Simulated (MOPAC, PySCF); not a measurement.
CH$_{4}$S$_{3}$, SMILES `SCSS`, neutral singlet in the gas phase. 

Cartesian coordinates (Å):
```xyz
8

S     -1.4562     0.7330    -0.9750
C     -0.5796    -0.5664    -0.0619
S      0.5983    -0.0310     1.2266
S      2.0231     1.0085     0.1663
H     -2.1049     1.2453     0.0839
H     -1.2827    -1.2128     0.4645
H     -0.0586    -1.1603    -0.8101
H      2.8606    -0.0164    -0.0942
```
Charge 0, multiplicity 1.

All levels are single points at this geometry (B3LYP-D3(BJ)/def2-TZVP); Pople sets use spherical d functions. Orbital energies aren't observables, and empty levels follow the basis.

```tsv
level	HOMO (eV)	LUMO (eV)	gap (eV)	dipole (D)	vertical IE, Delta-SCF (eV)
ωB97X-D3(BJ)/def2-TZVP in PySCF	-9.34	1.31	10.65	1.52	9.30
B3LYP/6-311+G** in PySCF	-6.80	-1.29	5.51	1.59	–
B3LYP/6-31G* in PySCF	-6.64	-1.03	5.61	1.70	8.90
B3LYP/LANL2DZ in PySCF	-6.82	-1.18	5.64	2.02	–
BP86/6-31G* in PySCF	-5.76	-1.91	3.85	1.72	–
M06-2X/6-31G* in PySCF	-8.08	0.08	8.16	1.73	–
PBE/6-31G* in PySCF	-5.66	-1.81	3.84	1.72	–
SVWN5/6-31G* in PySCF	-5.73	-1.99	3.74	1.79	–
HF/6-31G* in PySCF	-9.80	2.96	12.77	1.77	8.56
HF/STO-3G in PySCF	-6.82	9.17	16.00	1.15	–
AM1 in MOPAC	-9.18	-1.91	7.27	1.94	–
PM3 in MOPAC	-9.48	-2.27	7.21	2.00	–
PM7 in MOPAC	-9.03	-1.29	7.74	1.80	–
```
